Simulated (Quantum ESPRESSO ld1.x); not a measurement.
Values are calculated unless marked as measured or tabulated.
Task: Species: Am. Configuration: [Rn] 5f5 7s2 7p2 (not the ground configuration). Code: ld1.x of Quantum ESPRESSO 7.5. Model: scalar-relativistic Kohn-Sham, LDA (Slater exchange, Perdew-Wang correlation), spin-polarised, spherical densities, point nucleus; open shells are filled with parallel spins first. Some entries of the table are withheld. Estimate them.

| orbital | occ. | eigenvalue (hartree) | <r> (bohr) |
|---|---|---|---|
| 1s up | 1 | -4615.1021 | 0.01299 |
| 1s down | 1 | -4615.1018 | 0.01299 |
| 2s up | 1 | -874.0767 | 0.05455 |
| 2s down | 1 | -874.0752 | 0.05455 |
| 2p up | 3 | -717.2987 | 0.05133 |
| 2p down | 3 | -717.2973 | 0.05133 |
| 3s up | 1 | -223.3569 | 0.1409 |
| 3s down | 1 | -223.3353 | 0.1409 |
| 3p up | 3 | -180.2166 | 0.1459 |
| 3p down | 3 | -180.1942 | 0.1459 |
| 3d up | 5 | -144.7767 | 0.1329 |
| 3d down | 5 | -144.7585 | 0.1329 |
| 4s up | 1 | -58.3369 | 0.3040 |
| 4s down | 1 | -58.3207 | 0.3040 |
| 4p up | 3 | -44.2723 | 0.3291 |
| 4p down | 3 | -44.2572 | 0.3291 |
| 4d up | 5 | -30.8181 | 0.3408 |
| 4d down | 5 | -30.8015 | 0.3407 |
| 4f up | 7 | -16.7839 | 0.3339 |
| 4f down | 7 | -16.7608 | 0.3338 |
| 5s up | 1 | -13.5762 | 0.6254 |
| 5s down | 1 | -13.5041 | 0.6243 |
| 5p up | 3 | -9.1455 | 0.7059 |
| 5p down | 3 | -9.0552 | 0.7044 |
| 5d up | 5 | -4.6705 | 0.8208 |
| 5d down | 5 | -4.5643 | 0.8191 |
| 6s up | 1 | -2.3543 | 1.349 |
| 6s down | 1 | -2.2539 | 1.359 |
| 6p up | 3 | -1.2452 | (1) |
| 6p down | 3 | -1.1692 | (2) |
| 5f up | 5 | (3) | 1.198 |
| 5f down | 0 | (4) | 1.220 |
| 7s up | 1 | -0.2953 | 3.385 |
| 7s down | 1 | -0.2596 | 3.419 |
| 7p up | 2 | -0.1159 | 4.685 |
| 7p down | 0 | -0.0850 | 4.932 |

Result: 
(1) 6p up <r> (bohr): 1.650
(2) 6p down <r> (bohr): 1.672
(3) 5f up eigenvalue (hartree): -0.6014
(4) 5f down eigenvalue (hartree): -0.4954

Timing: the run behind this took 2.1 s (wall time) on one thread (processor not recorded).
